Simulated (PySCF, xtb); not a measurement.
Zn(Et)2 (C₄H₁₀Zn), SMILES C[CH2][Zn][CH2]C.

GFN2-xTB (xtb 6.7.1) at its own geometry gives an orbital gap of 4.02 eV and a dipole moment of 0.13 D.

Geometry: B3LYP-D3(BJ)/def2-SVP. The isomer is the one that the SMILES or the coordinates give; other isomers of the formula were not compared. The values are those of a single conformer.

**Question.** What does PBE0/def2-TZVP (PySCF) give? (An estimate is asked for; the answer gives what the named calculation found.)

**Answer.** gap 6.48 eV (levels -6.50 and -0.01 eV), dipole 0.15 D.
